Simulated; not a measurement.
The berkelium ion Bk2+ inside a hard spherical wall (all orbitals vanish at R), configuration held at [Rn] 5f9 and not refilled when levels cross. Method: scalar-relativistic Kohn-Sham, PBEsol, spin-polarised, spherical densities, point nucleus; open shells are filled with parallel spins first (spin-orbit coupling, left out, can overturn this in heavy ions); computed with a radial shooting solver on a logarithmic mesh with Libxc functionals. Eigenvalues in eV for spin up, with the zero of energy where the potential of the charges vanishes at infinity; a dash marks a level that is unbound or too diffuse for the functional's potential to be trusted. A positive occupied level is held by the wall or, in an anion where self-interaction has pushed it up, behind a barrier. The pressure on the wall is -dE/dV.

| R (bohr) | E (hartree) | kinetic (hartree) | e(5d) | e(6s) | e(6p) | e(5f) | e(7s, empty) | e(6d, empty) | pressure (GPa) |
|---|---|---|---|---|---|---|---|---|---|
| free | -32069.3150 | 38732.830 | -136.42 | -69.770 | -38.672 | -18.735 | -15.247 | -13.439 | 0 |
| 15 | -32069.3150 | 38732.830 | -136.42 | -69.770 | -38.672 | -18.735 | -15.247 | -13.439 | < 0.0001 |
| 12 | -32069.3150 | 38732.830 | -136.42 | -69.770 | -38.672 | -18.735 | -15.247 | -13.439 | < 0.0001 |
| 10 | -32069.3150 | 38732.830 | -136.42 | -69.770 | -38.672 | -18.735 | -15.246 | -13.439 | < 0.0001 |
| 7 | -32069.3149 | 38732.831 | -136.41 | -69.761 | -38.665 | -18.726 | -15.123 | -13.388 | 0.0117 |
| 6 | -32069.3141 | 38732.839 | -136.36 | -69.723 | -38.632 | -18.684 | -14.727 | -13.224 | 0.127 |
| 3 | -32068.4259 | 38738.626 | -127.24 | -62.507 | -30.762 | -10.248 | 18.821 | 2.386 | 577 |
| 2.5 | -32066.1262 | 38750.779 | -115.29 | -52.316 | -17.785 | 1.279 | 61.285 | 23.136 | 3120 |
| 1.5 | -32011.7869 | 38970.555 | -15.719 | 91.395 | 169.37 | 114.31 | 506.29 | 266.97 | 200000 |

Timing: 9 timed runs behind this took 0.27 to 0.37 s of wall time each (median 0.36 s), on one thread (processor not recorded).
